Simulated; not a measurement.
Reactions of `[OH][Ti]([OH])([OH])[Cl]`.

Computed with an electronic-structure code on PBE0-D4/def2-TZVP structures; ΔE is electronic, products minus reactants. CCSD(T)/CBS is the MP2 limit (def2-TZVPP, def2-QZVPP) plus CCSD(T) − MP2 in def2-TZVPP, frozen cores. This one scheme is used for every species. DFT in def2-TZVPP. Elements past krypton have def2 core potentials. For Cd, Ge, I, In, Se, Sn, Ti, W, Zr outer-core shells are correlated without core-valence functions, which leaves a few kJ/mol of doubt a bond. Scalar relativity is left out up to krypton. Each species was taken in one conformer, which may not be the lowest.

```
                                                                                                                                                         reaction  PBE-D4 (kJ/mol)  PBE0-D4 (kJ/mol)  CCSD/CBS(def2) (kJ/mol)  B2PLYP (kJ/mol)
                                                                                            `[OH][Ti]([OH])([OH])[Cl]` + H₂Se → `[OH][Ti]([OH])([OH])[SeH]` + HCl               50                52                       53               53
                                                  `[OH][Ti]([OH])([OH])[Cl]` + `[Cl][Sn]([Cl])([Cl])[I]` → `[OH][Ti]([OH])([OH])[I]` + `[Cl][Sn]([Cl])([Cl])[Cl]`               33                33                       37               29
                                                `[OH][Ti]([OH])([OH])[Cl]` + `[CH3][Zr]([NH2])([F])[F]` → `[OH][Ti]([OH])([F])[Cl]` + `[CH3][Zr]([NH2])([OH])[F]`                5                 4                        4                3
                                              `[OH][Ti]([OH])([OH])[Cl]` + `[CH3][W](=[NH])(=[NH])[F]` → `[OH][Ti]([OH])([F])[Cl]` + `[CH3][W](=[NH])(=[NH])[OH]`              -16               -16                      -14              -15
                                                     `[OH][Ti]([OH])([OH])[Cl]` + `F[SiH](Cl)[SiH2][SiH3]` → `[OH][Ti]([OH])([Cl])[Cl]` + `O[SiH](F)[SiH2][SiH3]`              -28               -30                      -30              -37
                                                      `[OH][Ti]([OH])([OH])[Cl]` + `C[CH2][In]([NH2])[Cl]` → `[NH2][Ti]([OH])([OH])[Cl]` + `C[CH2][In]([OH])[Cl]`               35                38                       36               36
                                                                        `[OH][Ti]([OH])([OH])[Cl]` + `[NH2][Cd][F]` → `[OH][Ti]([OH])([OH])[F]` + `[NH2][Cd][Cl]`              -90               -98                     -100              -94
                                                                             `[OH][Ti]([OH])([OH])[Cl]` + `NC(N)=CO` → `[NH2][Ti]([OH])([OH])[Cl]` + `N/C(O)=C\O`               55                57                       58               59
`[OH][Ti]([OH])([OH])[Cl]` + `CC1=CC(C(F)(F)F)=[O+][Ti-]([Cl])([Cl])([Cl])[O]1` → `CC1=CC(C(F)(F)F)=[O+][Ti-]([OH])([OH])([Cl])[O]1` + `[OH][Ti]([Cl])([Cl])[Cl]`              -14               -15                      -16              -18
                                              `[OH][Ti]([OH])([OH])[Cl]` + `C#[C][Ge]([Cl])([Cl])[Cl]` → `C#[C][Ti]([OH])([OH])[OH]` + `[Cl][Ge]([Cl])([Cl])[Cl]`               71                73                       72               77
```

Task: Give the CCSD(T)/CBS values in the same order. (Best estimate.)

Result: Computed: 49, 34, 5, -14, -33, 34, -94, 55, -16, 74 kJ/mol.

Largest T1 diagnostic: 0.024, for `[OH][Ti]([Cl])([Cl])[Cl]`.

Wall times of runs on species here (2 to 20 atoms): PBE-D4/def2-TZVPP single point (29 runs), 0.25 to 18 s each on 2 to 11 threads, plus one NVIDIA H100 GPU for 4 of the runs; PBE0-D4/def2-TZVPP single point (29 runs), 0.2 to 23 s each on 2 to 11 threads, plus one NVIDIA H100 GPU for 4 of the runs; CCSD(T)/def2-QZVPP single point (5 runs), 0.95 to 32 s each on 2 threads, plus one NVIDIA H100 GPU for 3 of the runs; PBE0-D4/def2-TZVP relaxation (29 runs), 0.65 s to 3.7 min each on 2 to 11 threads, plus one NVIDIA H100 GPU for 6 of the runs; CCSD(T)/def2-TZVPP single point (28 runs), 0.25 s to 7.1 min each on 2 to 11 threads, plus one NVIDIA H100 GPU for 7 of the runs; PBE0-D4/def2-TZVP vibrational analysis (23 runs), 1.5 s to 3.3 min each on 2 to 8 threads, plus one NVIDIA H100 GPU for 3 of the runs. They ran on various AMD EPYC, Arm Neoverse and Intel Xeon processors (where recorded). Some hosts and some GPUs were shared with other jobs. The program was a development build.
